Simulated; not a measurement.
Reactions of `COC(=O)CCO`.

Gas-phase electronic energies from the program, PBE0-D4/def2-TZVP geometries. CCSD(T)/CBS adds triple-zeta CCSD(T) − MP2 to the extrapolated MP2 energy (def2 sets, frozen cores). This one scheme is used for every species. Functionals use def2-TZVPP. One conformer a species, not always the lowest.

| reaction | PBE0-D4 (kJ/mol) | HF/CBS(def2) (kJ/mol) |
| --- | --- | --- |
| `COC(=O)CCO` + `OBS` → `OBSCO` + `COC(C)=O` | 15 | 19 |
| `COC(=O)CCO` + NH₃ → `NCCO` + `COC=O` | 71 | 61 |
| `COC(=O)CCO` + CH₃OH → `OCCCO` + `COC=O` | 32 | 30 |
| `COC(=O)CCO` + `NC=C=O` → `O=C=CNCO` + `COC(C)=O` | 28 | 22 |

Task: Give the CCSD(T)/CBS values in the same order. (An estimate is asked.)

Result: the program gave: 17, 72, 30, 30 kJ/mol.

Largest T1 diagnostic: 0.015, for `NC=C=O`.

Wall times of runs on species here: PBE0-D4/def2-TZVP vibrational analysis (8 runs), 7.5 s to 4.9 min each. They ran on 2 to 4 threads of various AMD EPYC and Arm Neoverse processors (where recorded). Some shared hosts; development build.
